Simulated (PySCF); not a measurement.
Species: C7H13FSi2.
Atom-mapped SMILES: `[F:1][SiH2:2][C:3]#[C:4][C@H:5]([SiH3:6])[CH:7]1[CH2:8][CH2:9][CH2:10]1`

Probes without a nucleus sit at each ring's centroid and 1 Å off its mean plane on both sides; NICS is minus the shielding there, NICSzz its component along the normal. Level: GIAO PBE0/pcSseg-1 (PySCF, non-relativistic, gas phase) on the GFN2-xTB geometry, one conformer.

Ring bond lengths (Å), with Mayer bond orders in brackets: C7–C8 1.539 (1.01), C8–C9 1.537 (1.05), C9–C10 1.536 (1.05), C10–C7 1.541 (1.00).

Question: Give the NICS values of each ring in ppm.

Answer: 
```json
{"ring": "C7–C8–C9–C10", "type": "4-membered carbocycle; formal bonds all single", "NICS(0)": "0.6", "NICS(1), two faces": "-0.2 / -0.1", "NICS(1)zz, two faces": "3.9 / 6.0", "rms pucker (Å)": "0.07", "centre to ring atoms, mean (Å)": "1.09"}
```

Question: What can be read from them?

Answer: 
- C7–C8–C9–C10: mean NICS(1)zz 4.9 ppm, deshielded. C7, C8, C9, C10 have four or more neighbours; no verdict on aromaticity is drawn.

Question: What is the mean of the two in-plane components of NICS at the first NICS(1) probe listed for ring C7–C8–C9–C10, 1 Å off the ring?

Answer: The isotropic value is a third of the trace: (3 × -0.2 − (3.9))/2 = -2.2 ppm.

The values belong to the conformer `[F:1][SiH2:2][C:3]#[C:4][C@H:5]([SiH3:6])[CH:7]1[CH2:8][CH2:9][CH2:10]1`: C4–C5–C7–C8 -170°.

The PBE0/pcSseg-1 NMR shielding run behind this (23 atoms in its input) took 2.3 min (wall time) on one thread of Arm Neoverse N1, with a peak memory of 1.1 GiB. The host was shared with other jobs, which can slow a run.
